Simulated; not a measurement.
Species: the protactinium ion Pa69+. Configuration: [Ar] 3d4. Method: scalar-relativistic Kohn-Sham, PBE, spin-polarised, spherical densities, finite nucleus; open shells are filled with parallel spins first (spin-orbit coupling, left out, can overturn this in heavy ions); Fermi nuclear charge, rms radius 5.6995 fm; computed with a radial shooting solver on a logarithmic mesh with Libxc functionals.

Normalised radial functions P(r) = r R(r), r in bohr:

r         3s down
0.001802   0.8120
0.002236   0.9064
0.002753   0.9944
0.003417   1.0754
0.00424    1.1351
0.005263   1.1591
0.006531   1.1291
0.008106   1.0237
0.01006    0.8210
0.01239    0.5177
0.01537    0.0863
0.01908   -0.4431
0.02368   -1.0111
0.02939   -1.5084
0.03648   -1.7798
0.04527   -1.6561
0.05574   -1.0552
0.06917    0.0396
0.08585    1.3700
0.1066     2.5038
0.1322     3.0045
0.1641     2.7043
0.2037     1.8525
0.2508     0.9725
0.3113     0.3556
0.3863     0.0861
0.4794     0.0126

3s down: eigenvalue -9954.2 eV, 2 radial nodes at r = 0.0160, 0.0687 bohr, <r> = 0.144 bohr, 90 % of the charge inside 0.211 bohr.

The calculation behind this took 0.13 s (wall time) on one thread (processor not recorded).
